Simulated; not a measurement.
All-electron atom: the vanadium ion V3+ in [Ar] 3d2. Method: scalar-relativistic Kohn-Sham, LDA (Slater exchange, VWN5 correlation), spin-polarised, spherical densities, point nucleus; open shells are filled with parallel spins first; computed with a radial shooting solver on a logarithmic mesh with Libxc functionals.

Radial electron density D(r) = 4 pi r^2 rho(r):

r (bohr),D(r) (e/bohr),spin D(r)
0.008237,5.017,-0.000249
0.01047,7.268,-0.000360
0.01331,10.24,-0.000506
0.01692,13.94,-0.000689
0.02169,18.30,-0.000907
0.02757,22.51,-0.00113
0.03505,25.86,-0.00134
0.04455,27.38,-0.00154
0.05664,26.52,-0.00176
0.072,23.81,-0.00200
0.09153,21.23,-0.00178
0.1173,21.33,0.00143
0.1491,24.85,0.0147
0.1895,28.95,0.0543
0.241,28.92,0.148
0.3063,22.70,0.333
0.3894,14.05,0.635
0.499,9.207,1.05
0.6344,9.991,1.45
0.8064,11.50,1.66
1.025,9.732,1.54
1.303,5.688,1.16
1.657,2.294,0.681
2.123,0.6151,0.288
2.699,0.1222,0.0842
3.431,0.01695,0.0149
4.362,0.001410,0.00136

D(r) has 3 maxima, at r = 0.0460, 0.214, 0.813 bohr, and minima at 0.103, 0.532 bohr, inside which lie 2.13, 10.48 electrons.

Timing: the run behind this needed 0.11 s on one thread (processor not recorded).
